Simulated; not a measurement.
Reaction (formal exchange of groups at the Si–S bond): `CS[SiH](O)S` + `O[SiH3]` → `O[SiH2][SiH](O)S` + CH₃SH

Computed with an electronic-structure code on PBE0-D4/def2-TZVP structures; ΔE is electronic, products minus reactants. CCSD(T)/CBS is the MP2 limit (def2-TZVPP, def2-QZVPP) plus CCSD(T) − MP2 in def2-TZVPP, frozen cores. This one scheme is used for every species. Functionals use def2-TZVPP. B3LYP here is the variant with VWN-RPA as its local correlation; programs differ in this. Each species was taken in one conformer, which may not be the lowest.

CCSD(T)/CBS gives +76.6 kJ/mol.

Another level gave +68.5 kJ/mol. Which?
A. ωB97M-V/def2-TZVPP
B. B3LYP/def2-TZVPP
C. PBE-D4/def2-TZVPP
D. SCS-MP2/def2-TZVPP

B. B3LYP 68.5, PBE-D4 63.2, ωB97M-V 77.4, SCS-MP2/def2-TZVPP 81.6 kJ/mol.

Largest T1 diagnostic among the species: 0.012.

From PBE to PBE0 (25 % exact exchange), in def2-TZVPP and without D4, ΔE moves by +4.7 kJ/mol.

CCSD(T)/CBS has its own doubt, a few kJ/mol and more with outer-core shells, so smaller differences from it don't rank the levels.

Wall-clock times of runs on species here (6 to 11 atoms): PBE-D4/def2-TZVPP single point (4 runs), 0.4 to 3.1 s each; CCSD(T)/def2-TZVPP single point (4 runs), 1.4 s to 3.7 min each. They ran on 2 to 4 threads of Arm Neoverse V1 or Intel Xeon 6975P-C (where recorded). Some hosts were shared with other jobs. The program was a development build.
